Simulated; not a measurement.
Np+, configuration [Rn] 5f4 6d1 7s1.

All-electron calculation, Dirac Kohn-Sham, LDA (Slater exchange, Perdew-Wang correlation), spin-unpolarised, spherical densities, finite nucleus; open shells fill j = l - 1/2 first; Fermi nuclear charge, rms radius 5.7436 fm. Program: a radial shooting solver on a logarithmic mesh with Libxc functionals.

Energy parts (eV):
total: -784925.63
kinetic: 965108.12
electron-nucleus: -2029048.59
Hartree: 291898.66
exchange-correlation: -12883.81

Orbitals (lengths in bohr, moments of r in powers of bohr; <r^-3> diverges for s and p1/2; r(max) is where P^2 peaks):
1s1/2: occ. 2; eigenvalue (eV) -118654.0; r(max) 0.007979; <r^2> 0.0002545
2s1/2: occ. 2; eigenvalue (eV) -22260.21; r(max) 0.04781; <r^2> 0.003741
2p1/2: occ. 2; eigenvalue (eV) -21503.21; r(max) 0.03398; <r^2> 0.002567
2p3/2: occ. 4; eigenvalue (eV) -17468.79; <r^-3> 36730; r(max) 0.04304; <r^2> 0.003730
3s1/2: occ. 2; eigenvalue (eV) -5643.959; r(max) 0.1350; <r^2> 0.02421
3p1/2: occ. 2; eigenvalue (eV) -5293.117; r(max) 0.1248; <r^2> 0.02169
3p3/2: occ. 4; eigenvalue (eV) -4361.104; <r^-3> 9149; r(max) 0.1428; <r^2> 0.02780
3d3/2: occ. 4; eigenvalue (eV) -3796.119; <r^-3> 1631; r(max) 0.1096; <r^2> 0.02082
3d5/2: occ. 6; eigenvalue (eV) -3607.924; <r^-3> 1247; r(max) 0.1144; <r^2> 0.02245
4s1/2: occ. 2; eigenvalue (eV) -1451.317; r(max) 0.3002; <r^2> 0.1120
4p1/2: occ. 2; eigenvalue (eV) -1291.643; r(max) 0.2958; <r^2> 0.1114
4p3/2: occ. 4; eigenvalue (eV) -1047.060; <r^-3> 2427; r(max) 0.3307; <r^2> 0.1389
4d3/2: occ. 4; eigenvalue (eV) -790.2416; <r^-3> 407.1; r(max) 0.3182; <r^2> 0.1378
4d5/2: occ. 6; eigenvalue (eV) -745.3770; <r^-3> 302.7; r(max) 0.3282; <r^2> 0.1465
4f5/2: occ. 6; eigenvalue (eV) -407.3441; <r^-3> 75.23; r(max) 0.2781; <r^2> 0.1392
4f7/2: occ. 8; eigenvalue (eV) -395.5401; <r^-3> 70.30; r(max) 0.2824; <r^2> 0.1435
5s1/2: occ. 2; eigenvalue (eV) -329.5262; r(max) 0.6216; <r^2> 0.4777
5p1/2: occ. 2; eigenvalue (eV) -266.6750; r(max) 0.6384; <r^2> 0.5173
5p3/2: occ. 4; eigenvalue (eV) -207.6415; <r^-3> 583.3; r(max) 0.7110; <r^2> 0.6456
5d3/2: occ. 4; eigenvalue (eV) -115.0739; <r^-3> 81.09; r(max) 0.7666; <r^2> 0.8149
5d5/2: occ. 6; eigenvalue (eV) -106.3007; <r^-3> 59.38; r(max) 0.7904; <r^2> 0.8702
6s1/2: occ. 2; eigenvalue (eV) -55.6877; r(max) 1.320; <r^2> 2.319
6p1/2: occ. 2; eigenvalue (eV) -37.3741; r(max) 1.438; <r^2> 2.914
6p3/2: occ. 4; eigenvalue (eV) -27.7333; <r^-3> 90.71; r(max) 1.637; <r^2> 3.872
5f5/2: occ. 4; eigenvalue (eV) -10.6630; <r^-3> 6.510; r(max) 1.014; <r^2> 2.404
5f7/2: occ. 0; eigenvalue (eV) -9.7011; <r^-3> 5.879; r(max) 1.034; <r^2> 2.583
7s1/2: occ. 1; eigenvalue (eV) -9.6299; r(max) 3.272; <r^2> 15.21
6d3/2: occ. 1; eigenvalue (eV) -8.3792; <r^-3> 5.842; r(max) 2.263; <r^2> 9.443
6d5/2: occ. 0; eigenvalue (eV) -7.7693; <r^-3> 4.045; r(max) 2.377; <r^2> 10.43

The highest occupied level is 6d3/2 at -8.379 eV. The configuration is held as typed, so some empty levels lie below it. The density falls to 0.001 e/bohr^3 at r = 4.73 bohr.

The run behind this took 0.28 s of wall time on one thread (processor not recorded).
